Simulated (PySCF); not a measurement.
PySCF job for C5H10Si, SMILES C=C[SiH2]/C=C/C, PBE0/def2-TZVP. Coordinates come from a B3LYP-D3(BJ)/def2-SVP optimisation. The structure was generated by enumeration; whether it is a known compound was not checked. The values are those of a single conformer.

```python
import numpy as np
from pyscf import gto, scf, dft, lo
from pyscf.data import radii
from pyscf.prop.polarizability import rks as pol

mol = gto.M(
    atom='''
    C     3.18193705   -0.51863405    0.44277654
    C     1.97686859   -0.06089825    0.80946022
    Si    0.71953906    0.65273062   -0.38667845
    C    -0.86900054   -0.33261868   -0.37706732
    C    -2.06403170    0.17590509   -0.03281153
    C    -3.36221616   -0.57269651    0.00421475
    H     3.51546050   -0.49161177   -0.60124855
    H     3.89283066   -0.94024247    1.16305114
    H     1.70456248   -0.12035878    1.87261450
    H     0.37801883    2.05873169   -0.00895835
    H     1.35109971    0.64700952   -1.74209860
    H    -0.82708062   -1.39569546   -0.65608970
    H    -2.12551660    1.23622291    0.25150264
    H    -3.80453818   -0.54431957    1.01564290
    H    -3.23635413   -1.62559141   -0.29019051
    H    -4.10337319   -0.10871910   -0.67016308
    ''',
    basis='def2-TZVP',
    charge=0,
    spin=0,
    max_memory=1600,
    verbose=4,
)
mf = dft.RKS(mol, xc='pbe0').density_fit(auxbasis='def2-universal-jkfit')
mf.grids.level = 3
mf.conv_tol = 1e-10
mf.max_cycle = 100
mf.kernel()
mf.analyze()

# [left out here: the lines that compute and print the populations, bond orders and multipoles]
```

Output:

```
[...]
MO #246 energy= 6.69551282303916   occ= 0
MO #247 energy= 11.6099209084557   occ= 0
MO #248 energy= 22.0605846806217   occ= 0
MO #249 energy= 22.1932025396852   occ= 0
MO #250 energy= 22.3562156109558   occ= 0
MO #251 energy= 22.6093179580269   occ= 0
MO #252 energy= 22.7486095400195   occ= 0
 ** Mulliken pop on meta-lowdin orthogonal AOs  **
 ** Mulliken pop  **
pop of  0 C 1s            1.99991
pop of  0 C 2s            1.03241
pop of  0 C 3s            0.00350
pop of  0 C 4s            0.00061
pop of  0 C 5s            0.00006
pop of  0 C 2px           1.06469
pop of  0 C 2py           0.98867
pop of  0 C 2pz           1.11057
pop of  0 C 3px           0.00448
pop of  0 C 3py           0.00349
pop of  0 C 3pz           0.00360
pop of  0 C 4px           0.00088
pop of  0 C 4py           0.00064
pop of  0 C 4pz           0.00031
pop of  0 C 3dxy          0.00148
pop of  0 C 3dyz          0.00039
pop of  0 C 3dz^2         0.00163
pop of  0 C 3dxz          0.00103
pop of  0 C 3dx2-y2       0.00144
pop of  0 C 4dxy          0.00008
pop of  0 C 4dyz          0.00007
pop of  0 C 4dz^2         0.00010
pop of  0 C 4dxz          0.00036
pop of  0 C 4dx2-y2       0.00004
pop of  0 C 4f-3          0.00039
pop of  0 C 4f-2          0.00035
pop of  0 C 4f-1          0.00009
pop of  0 C 4f+0          0.00042
pop of  0 C 4f+1          0.00048
pop of  0 C 4f+2          0.00025
pop of  0 C 4f+3          0.00016
pop of  1 C 1s            1.99991
pop of  1 C 2s            1.06878
pop of  1 C 3s            0.00282
pop of  1 C 4s            0.00180
pop of  1 C 5s            0.00019
pop of  1 C 2px           1.10099
pop of  1 C 2py           1.01717
pop of  1 C 2pz           1.13865
pop of  1 C 3px           0.00326
pop of  1 C 3py           0.00336
pop of  1 C 3pz           0.00254
pop of  1 C 4px           0.00111
pop of  1 C 4py           0.00052
pop of  1 C 4pz           0.00059
pop of  1 C 3dxy          0.00146
pop of  1 C 3dyz          0.00067
pop of  1 C 3dz^2         0.00089
pop of  1 C 3dxz          0.00133
pop of  1 C 3dx2-y2       0.00136
pop of  1 C 4dxy          0.00022
pop of  1 C 4dyz          0.00012
pop of  1 C 4dz^2         0.00039
pop of  1 C 4dxz          0.00034
pop of  1 C 4dx2-y2       0.00022
pop of  1 C 4f-3          0.00050
pop of  1 C 4f-2          0.00040
pop of  1 C 4f-1          0.00011
pop of  1 C 4f+0          0.00054
pop of  1 C 4f+1          0.00040
pop of  1 C 4f+2          0.00028
pop of  1 C 4f+3          0.00024
pop of  2 Si 1s           1.99999
pop of  2 Si 2s           1.99972
pop of  2 Si 3s           1.03508
pop of  2 Si 4s           0.00325
pop of  2 Si 5s           0.00019
pop of  2 Si 2px          1.99989
pop of  2 Si 2py          1.99988
pop of  2 Si 2pz          1.99988
pop of  2 Si 3px          0.70913
pop of  2 Si 3py          0.78210
pop of  2 Si 3pz          0.78661
pop of  2 Si 4px          0.00706
pop of  2 Si 4py          0.00780
pop of  2 Si 4pz          0.00771
pop of  2 Si 5px          0.00106
pop of  2 Si 5py          0.00059
pop of  2 Si 5pz          0.00059
pop of  2 Si 6px          0.00008
pop of  2 Si 6py          0.00005
pop of  2 Si 6pz          0.00005
pop of  2 Si 3dxy         0.00624
pop of  2 Si 3dyz         0.00386
pop of  2 Si 3dz^2        0.00584
pop of  2 Si 3dxz         0.00898
pop of  2 Si 3dx2-y2      0.00554
pop of  2 Si 4dxy         0.00128
pop of  2 Si 4dyz         0.00043
pop of  2 Si 4dz^2        0.00207
pop of  2 Si 4dxz         0.00159
pop of  2 Si 4dx2-y2      0.00219
pop of  2 Si 4f-3         0.00060
pop of  2 Si 4f-2         0.00022
pop of  2 Si 4f-1         0.00017
pop of  2 Si 4f+0         0.00033
pop of  2 Si 4f+1         0.00083
pop of  2 Si 4f+2         0.00030
pop of  2 Si 4f+3         0.00031
pop of  3 C 1s            1.99991
pop of  3 C 2s            1.06640
pop of  3 C 3s            0.00257
pop of  3 C 4s            0.00174
pop of  3 C 5s            0.00018
pop of  3 C 2px           1.13432
pop of  3 C 2py           1.11912
pop of  3 C 2pz           1.03831
pop of  3 C 3px           0.00279
pop of  3 C 3py           0.00255
pop of  3 C 3pz           0.00453
pop of  3 C 4px           0.00137
pop of  3 C 4py           0.00052
pop of  3 C 4pz           0.00038
pop of  3 C 3dxy          0.00159
pop of  3 C 3dyz          0.00065
pop of  3 C 3dz^2         0.00201
pop of  3 C 3dxz          0.00059
pop of  3 C 3dx2-y2       0.00068
pop of  3 C 4dxy          0.00035
pop of  3 C 4dyz          0.00011
pop of  3 C 4dz^2         0.00013
pop of  3 C 4dxz          0.00020
pop of  3 C 4dx2-y2       0.00053
pop of  3 C 4f-3          0.00095
pop of  3 C 4f-2          0.00011
pop of  3 C 4f-1          0.00028
pop of  3 C 4f+0          0.00035
pop of  3 C 4f+1          0.00040
pop of  3 C 4f+2          0.00022
pop of  3 C 4f+3          0.00012
pop of  4 C 1s            1.99991
pop of  4 C 2s            0.99739
pop of  4 C 3s            0.00326
pop of  4 C 4s            0.00030
pop of  4 C 5s            0.00007
pop of  4 C 2px           1.02174
pop of  4 C 2py           1.07211
pop of  4 C 2pz           0.94867
pop of  4 C 3px           0.00342
pop of  4 C 3py           0.00337
pop of  4 C 3pz           0.00388
pop of  4 C 4px           0.00072
pop of  4 C 4py           0.00044
pop of  4 C 4pz           0.00051
pop of  4 C 3dxy          0.00128
pop of  4 C 3dyz          0.00045
pop of  4 C 3dz^2         0.00153
pop of  4 C 3dxz          0.00126
pop of  4 C 3dx2-y2       0.00101
pop of  4 C 4dxy          0.00024
pop of  4 C 4dyz          0.00010
pop of  4 C 4dz^2         0.00005
pop of  4 C 4dxz          0.00008
pop of  4 C 4dx2-y2       0.00049
pop of  4 C 4f-3          0.00075
pop of  4 C 4f-2          0.00012
pop of  4 C 4f-1          0.00023
pop of  4 C 4f+0          0.00030
pop of  4 C 4f+1          0.00029
pop of  4 C 4f+2          0.00021
pop of  4 C 4f+3          0.00014
pop of  5 C 1s            1.99990
pop of  5 C 2s            1.03100
pop of  5 C 3s            0.00247
pop of  5 C 4s            0.00109
pop of  5 C 5s            0.00003
pop of  5 C 2px           1.06203
pop of  5 C 2py           1.10642
pop of  5 C 2pz           1.12585
pop of  5 C 3px           0.00282
pop of  5 C 3py           0.00245
pop of  5 C 3pz           0.00175
pop of  5 C 4px           0.00045
pop of  5 C 4py           0.00027
pop of  5 C 4pz           0.00016
pop of  5 C 3dxy          0.00112
pop of  5 C 3dyz          0.00064
pop of  5 C 3dz^2         0.00116
pop of  5 C 3dxz          0.00097
pop of  5 C 3dx2-y2       0.00084
pop of  5 C 4dxy          0.00011
pop of  5 C 4dyz          0.00005
pop of  5 C 4dz^2         0.00010
pop of  5 C 4dxz          0.00014
pop of  5 C 4dx2-y2       0.00032
pop of  5 C 4f-3          0.00071
pop of  5 C 4f-2          0.00018
pop of  5 C 4f-1          0.00006
pop of  5 C 4f+0          0.00043
pop of  5 C 4f+1          0.00064
pop of  5 C 4f+2          0.00007
pop of  5 C 4f+3          0.00006
pop of  6 H 1s            0.87329
pop of  6 H 2s            0.00488
pop of  6 H 3s            0.00244
pop of  6 H 2px           0.00014
pop of  6 H 2py           0.00017
pop of  6 H 2pz           0.00080
pop of  7 H 1s            0.87028
pop of  7 H 2s            0.00526
pop of  7 H 3s            0.00245
pop of  7 H 2px           0.00038
pop of  7 H 2py           0.00026
pop of  7 H 2pz           0.00041
pop of  8 H 1s            0.86881
pop of  8 H 2s            0.00480
pop of  8 H 3s            0.00233
pop of  8 H 2px           0.00010
pop of  8 H 2py           0.00014
pop of  8 H 2pz           0.00071
pop of  9 H 1s            1.09873
pop of  9 H 2s            0.00271
pop of  9 H 3s            0.00073
pop of  9 H 2px           0.00020
pop of  9 H 2py           0.00308
pop of  9 H 2pz           0.00030
pop of  10 H 1s           1.09953
pop of  10 H 2s           0.00277
pop of  10 H 3s           0.00078
pop of  10 H 2px          0.00062
pop of  10 H 2py          0.00004
pop of  10 H 2pz          0.00296
pop of  11 H 1s           0.87582
pop of  11 H 2s           0.00436
pop of  11 H 3s           0.00226
pop of  11 H 2px          0.00005
pop of  11 H 2py          0.00070
pop of  11 H 2pz          0.00022
pop of  12 H 1s           0.88212
pop of  12 H 2s           0.00467
pop of  12 H 3s           0.00241
pop of  12 H 2px          0.00010
pop of  12 H 2py          0.00082
pop of  12 H 2pz          0.00023
pop of  13 H 1s           0.86653
pop of  13 H 2s           0.00405
pop of  13 H 3s           0.00220
pop of  13 H 2px          0.00019
pop of  13 H 2py          0.00005
pop of  13 H 2pz          0.00060
pop of  14 H 1s           0.87445
pop of  14 H 2s           0.00398
pop of  14 H 3s           0.00218
pop of  14 H 2px          0.00003
pop of  14 H 2py          0.00067
pop of  14 H 2pz          0.00007
pop of  15 H 1s           0.86618
pop of  15 H 2s           0.00407
pop of  15 H 3s           0.00221
pop of  15 H 2px          0.00039
pop of  15 H 2py          0.00016
pop of  15 H 2pz          0.00030
 [note: PySCF takes these on meta-Lowdin orbitals]
 ** Mulliken atomic charges  **
charge of    0C =     -0.22259
charge of    1C =     -0.35114
charge of    2Si =      0.61853
charge of    3C =     -0.38398
charge of    4C =     -0.06434
charge of    5C =     -0.34428
charge of    6H =      0.11829
charge of    7H =      0.12095
charge of    8H =      0.12310
charge of    9H =     -0.10576
charge of   10H =     -0.10671
charge of   11H =      0.11660
charge of   12H =      0.10965
charge of   13H =      0.12637
charge of   14H =      0.11861
charge of   15H =      0.12670
Dipole moment(X, Y, Z, Debye): -0.78438, -0.61240,  0.47791
Mulliken charges [-0.2472 -0.2376  0.2724 -0.2678 -0.0991 -0.3395  0.131   0.1278  0.1188
 -0.0367 -0.0377  0.1103  0.1183  0.1311  0.1242  0.1318] spin [0. 0. 0. 0. 0. 0. 0. 0. 0. 0. 0. 0. 0. 0. 0. 0.]
lowdin charges [-0.2155 -0.3104  0.3099 -0.2909 -0.2059 -0.3016  0.124   0.1213  0.1404
 -0.0232 -0.0239  0.1408  0.1426  0.1322  0.1279  0.1324] spin [0. 0. 0. 0. 0. 0. 0. 0. 0. 0. 0. 0. 0. 0. 0. 0.]
meta_lowdin charges [-0.2226 -0.3511  0.6185 -0.384  -0.0643 -0.3443  0.1183  0.121   0.1231
 -0.1058 -0.1067  0.1166  0.1096  0.1264  0.1186  0.1267] spin [0. 0. 0. 0. 0. 0. 0. 0. 0. 0. 0. 0. 0. 0. 0. 0.]
IAO charges [-0.2792 -0.4328  0.7807 -0.4628 -0.0955 -0.431   0.1468  0.1498  0.1528
 -0.135  -0.1359  0.1453  0.1389  0.155   0.1475  0.1554] spin [0. 0. 0. 0. 0. 0. 0. 0. 0. 0. 0. 0. 0. 0. 0. 0.]
bond order C1-C2: Mayer 1.941, Wiberg (Lowdin) 2.225
bond order C1-Si3: Mayer 0.075, Wiberg (Lowdin) 0.267
bond order C2-Si3: Mayer 0.991, Wiberg (Lowdin) 1.114
bond order Si3-C4: Mayer 1.007, Wiberg (Lowdin) 1.127
bond order Si3-C5: Mayer 0.082, Wiberg (Lowdin) 0.267
bond order C4-C5: Mayer 1.900, Wiberg (Lowdin) 2.066
bond order C4-C6: Mayer 0.031, Wiberg (Lowdin) 0.223
bond order C5-C6: Mayer 0.988, Wiberg (Lowdin) 1.317
bond order C1-H7: Mayer 0.948, Wiberg (Lowdin) 0.891
bond order C2-H7: Mayer 0.002, Wiberg (Lowdin) 0.112
bond order C1-H8: Mayer 0.948, Wiberg (Lowdin) 0.895
bond order C2-H8: Mayer 0.008, Wiberg (Lowdin) 0.115
bond order C1-H9: Mayer 0.003, Wiberg (Lowdin) 0.118
bond order C2-H9: Mayer 0.928, Wiberg (Lowdin) 0.839
bond order Si3-H10: Mayer 0.945, Wiberg (Lowdin) 0.901
bond order Si3-H11: Mayer 0.945, Wiberg (Lowdin) 0.902
bond order C4-H12: Mayer 0.929, Wiberg (Lowdin) 0.832
bond order C5-H12: Mayer -0.000, Wiberg (Lowdin) 0.114
bond order C4-H13: Mayer -0.000, Wiberg (Lowdin) 0.109
bond order C5-H13: Mayer 0.942, Wiberg (Lowdin) 0.825
bond order C6-H14: Mayer 0.955, Wiberg (Lowdin) 0.890
bond order C6-H15: Mayer 0.973, Wiberg (Lowdin) 0.898
bond order C6-H16: Mayer 0.954, Wiberg (Lowdin) 0.890
dipole / D [-0.7844 -0.6124  0.4779] traceless quadrupole (Buckingham) / D A [[ 5.797  -2.2615  0.0066]
 [-2.2615 -3.3841  0.7295]
 [ 0.0066  0.7295 -2.4129]]
ESP charges [-0.4165 -0.1384  0.2151 -0.4328  0.1515 -0.5567  0.1895  0.1764  0.1398
 -0.0673 -0.0442  0.2069  0.0938  0.1601  0.1604  0.1624]
Isotropic polarizability 91.0136729529
Polarizability anisotropy 57.5361625284
```

The run converged. Polarizabilities are in bohr³. The printed anisotropy uses only the diagonal elements of the tensor in the input axes; the rotationally invariant value, which includes the off-diagonal elements, is slightly larger.
